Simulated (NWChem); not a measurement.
```tsv
	SMILES	formula	geometry optimised at
A	[SiH]1(C)OC(O1)=O	C2H4O3Si	B3LYP/6-31G* (spherical d)
B	F[C@]1(OC(=C1)F)C	C4H4F2O	PBE0/def2-SVP
C	O=C1C[C@H](F)[C@@H]1F	C4H4F2O	PBE0/def2-SVP
D	C#C[SiH2][C@H](F)C#C	C5H5FSi	B3LYP/6-31G* (spherical d)
```

Problem. Rank by dipole moment, lowest first, as NWChem gives it at PBE/def2-SVP. Flexible species stand in one conformer each, which need not be the lowest.

Solution. D (1.39 D), B (1.92 D), C (3.50 D), A (5.12 D)
